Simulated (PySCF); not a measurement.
A PySCF script (with the pyscf-properties extension) for the NMR shieldings of `CC[C@@H]1CC[Si@H]1P`, C₅H₁₃PSi, on a GFN2-xTB geometry:

```python
import basis_set_exchange as bse
import numpy as np
from pyscf import gto, dft
from pyscf.prop import nmr

atoms = """
C    -2.292429   -0.827514   -1.089846
C    -0.832357   -1.108056   -0.746972
C    -0.253464   -0.059985    0.192257
C    -0.080237    1.349231   -0.409835
C     1.298556    1.726099    0.158207
Si    1.627187   -0.099230    0.631753
P     2.392878   -0.510963    2.702296
H    -2.678021   -1.582646   -1.771716
H    -2.392670    0.146263   -1.563293
H    -2.903381   -0.834640   -0.189419
H    -0.243274   -1.131847   -1.666387
H    -0.755612   -2.093402   -0.280554
H    -0.883264   -0.011514    1.085540
H    -0.871451    2.047446   -0.138837
H    -0.035834    1.286779   -1.496536
H     1.217475    2.393869    1.014082
H     1.959095    2.199515   -0.562491
H     2.451385   -0.855089   -0.323204
H     2.053162   -1.850964    2.669909
H     1.217109   -0.172674    3.348070
"""
names = dict.fromkeys(["C", "Si", "P", "H"], "pcSseg-1")
basis = {el: gto.basis.parse(bse.get_basis(n, elements=[el], fmt="nwchem")) for el, n in names.items()}
mol = gto.M(atom=atoms, basis=basis, charge=0, verbose=0)
mf = dft.RKS(mol, xc="PBE0")
mf.grids.level = 2
mf.grids.alignment = dft.numint.BLKSIZE   # the property module wants whole blocks of grid points
mf.conv_tol = 1e-9
mf.kernel()

calc = nmr.RKS(mf)   # GIAO
C = mf.mo_coeff
Co = C[:, mf.mo_occ > 0]
resp = mf.gen_response(singlet=True, hermi=2)
def vind(x):   # induced exchange potential for any number of trial vectors
    d = np.einsum("pi,xij,qj->xpq", C, 2 * x.reshape(-1, C.shape[1], Co.shape[1]), Co, optimize=True)
    return np.einsum("xpq,pi,qj->xij", resp(d - d.transpose(0, 2, 1)), C, Co, optimize=True).ravel()
mo1, _ = nmr.rhf.solve_mo1(calc, with_cphf=vind)
sigma = calc.kernel(mo1)
for i, s in enumerate(sigma):   # ppm
    print("%2d %-2s %9.2f" % (i, mol.atom_pure_symbol(i), np.trace(s) / 3))
```

Task: What does it print?

Result: 
```
 0 C     170.39
 1 C     154.11
 2 C     143.55
 3 C     157.94
 4 C     174.82
 5 Si    350.03
 6 P     601.27
 7 H      30.64
 8 H      30.71
 9 H      31.15
10 H      30.40
11 H      30.16
12 H      30.06
13 H      29.18
14 H      30.10
15 H      30.29
16 H      30.26
17 H      26.77
18 H      30.45
19 H      30.48
```

These numbers come from an equivalent density-fitted implementation of the same equations, which agrees with the script to about 0.01 ppm for H and up to a few tenths of a ppm for heavy atoms, so last digits may differ.

Task: Turn these shieldings into chemical shifts. Shifts are taken against calculated references (same method and geometry level): 13C (186.93 ppm), 29Si (349.16 ppm), 1H (31.72 ppm) against TMS; 31P (318.38 ppm) against H3PO4.

Result: Averaging equivalent atoms: C 2: 43.4; C 1: 32.8; C 3: 29.0; C 0: 16.5; C 4: 12.1; Si 5: -0.9; P 6: -282.9; H 17: 4.95; H 13: 2.53; H 12: 1.66; H 14: 1.62; H 11: 1.55; H 16: 1.46; H 15: 1.43; H 10: 1.32; H 18/19: 1.25; H 7/8/9: 0.88 ppm. Experimental scales use liquid or dissolved standards, which lie at an offset from isolated H3PO4.

Size and cost of the density-fitted run: 198 basis functions, 100 s wall time (87 s CPU) on 1 thread of an Intel Xeon, shared host; peak memory 0.89 GiB.
